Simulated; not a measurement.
Reaction (ligand exchange at a B–C bond): `BCB(C)Cl` + `[SiH3]N[SiH3]` → `CB(Cl)N([SiH3])[SiH3]` + `BC`

Program: an electronic-structure code. Geometries: PBE0-D4/def2-TZVP. ΔE: electronic, gas phase. CCSD(T)/CBS is the MP2 limit (def2-TZVPP, def2-QZVPP) plus CCSD(T) − MP2 in def2-TZVPP, frozen cores. This one scheme is used for every species. Functionals use def2-TZVPP. B3LYP here is the variant with VWN-RPA as its local correlation; programs differ in this. Each species was taken in one conformer, which may not be the lowest.

`BCB(C)Cl`:

Z-matrix (Å, degrees):
```
C
B 1 1.564
B 1 1.552 2 106.6
H 1 1.099 2 104.8 3 113.6
H 1 1.090 2 112.2 3 -124.8
Cl 2 1.769 1 118.0 3 100.5
C 2 1.557 1 124.0 3 -79.6
H 3 1.196 1 121.3 2 -108.7
H 3 1.198 1 120.0 2 69.3
H 7 1.092 2 113.1 1 15.1
H 7 1.098 2 107.9 1 -103.7
H 7 1.092 2 112.5 1 139.8
```

`[SiH3]N[SiH3]`:

```xyz
10

Si   -0.527   -0.726    1.278
N    -0.086    0.580    0.239
Si    0.564    0.523   -1.358
H    -0.021   -1.976    0.658
H    -2.001   -0.839    1.461
H     0.071   -0.555    2.630
H    -0.289    1.505    0.594
H     0.927   -0.887   -1.639
H     1.770    1.388   -1.473
H    -0.408    0.987   -2.388
```

`CB(Cl)N([SiH3])[SiH3]`:

Cartesian coordinates in Å:
```
C -0.060 -2.292 -0.097
B 0.641 -0.920 0.162
Cl 2.363 -1.014 0.672
N 0.099 0.378 0.045
Si 1.106 1.779 0.417
Si -1.537 0.766 -0.455
H 0.465 -2.823 -0.898
H -1.113 -2.226 -0.365
H 0.034 -2.925 0.790
H 0.207 2.947 0.207
H 2.256 1.891 -0.508
H 1.555 1.772 1.828
H -2.237 1.486 0.640
H -2.286 -0.467 -0.788
H -1.492 1.647 -1.649
```

`BC`:

Z-matrix (Å, degrees):
```
C
B 1 1.548
H 1 1.091 2 115.2
H 1 1.105 2 103.3 3 -114.8
H 1 1.091 2 115.2 3 130.4
H 2 1.199 1 120.9 3 -157.0
H 2 1.199 1 120.9 3 26.7
```

| level | ΔE (kcal/mol) | difference from CCSD(T)/CBS |
| --- | --- | --- |
| r2SCAN-D4 | -21.3 | 0.6 |
| PBE0-D4 | -21.5 | 0.4 |
| ωB97M-V | -21.9 | 0.0 |
| B2PLYP | -20.9 | 1.0 |
| r2SCAN | -20.9 | 1.0 |
| B3LYP | -19.7 | 2.2 |
| MP2/def2-TZVPP | -22.5 | -0.6 |
| SCS-MP2/def2-TZVPP | -21.9 | 0.0 |
| CCSD/def2-TZVPP | -21.4 | 0.5 |
| CCSD(T)/def2-TZVPP | -22.0 | -0.1 |
| HF/def2-QZVPP | -19.2 | 2.7 |
| MP2/def2-QZVPP | -22.4 | -0.5 |
| SCS-MP2/def2-QZVPP | -21.8 | 0.1 |
| HF/CBS(def2) | -19.2 | 2.7 |
| MP2/CBS(def2) | -22.4 | -0.5 |
| CCSD/CBS(def2) | -21.3 | 0.6 |
| CCSD(T)/CBS | -21.9 | 0 |

Largest T1 diagnostic among the species: 0.012.

The D4 term adds −2.5 kcal/mol with B3LYP and −1.4 kcal/mol with PBE0; it sums over pairs of atoms, weighted by their polarisabilities, and B3LYP, whose exchange is more repulsive, gets the larger term. In def2-TZVPP, CCSD(T) changes the Hartree–Fock value by −2.7 kcal/mol (the triples alone add −0.6 kcal/mol) and MP2 changes it by −3.2 kcal/mol.

CCSD(T)/CBS has its own doubt, a few kJ/mol and more with outer-core shells, so smaller differences from it don't rank the levels.

Wall times of runs on species here (7 to 15 atoms): PBE0-D4/def2-TZVPP single point (4 runs), 1.3 to 25 s each on 2 to 4 threads, plus one NVIDIA H100 GPU for one of the runs; B97M-V/def2-TZVPP single point (3 runs), 3.1 to 23 s each on 2 to 3 threads, plus one NVIDIA H100 GPU for one of the runs; CCSD(T)/def2-QZVPP single point (2 runs), 6.5 to 17 s each on one NVIDIA H100 GPU, with 2 threads; CCSD(T)/def2-TZVPP single point (4 runs), 7 s to 2.7 min each on 2 to 4 threads, plus one NVIDIA H100 GPU for 2 of the runs; MP2/def2-QZVPP single point (2 runs), 13 to 26 s each on 3 to 4 threads, plus one NVIDIA H100 GPU for one of the runs; PBE0-D4/def2-TZVP vibrational analysis (3 runs), 38 s to 5.3 min each on 2 to 3 threads, plus one NVIDIA H100 GPU for one of the runs. The processor was Arm Neoverse V1 (where recorded). Some hosts and some GPUs were shared, and the program was a development build.
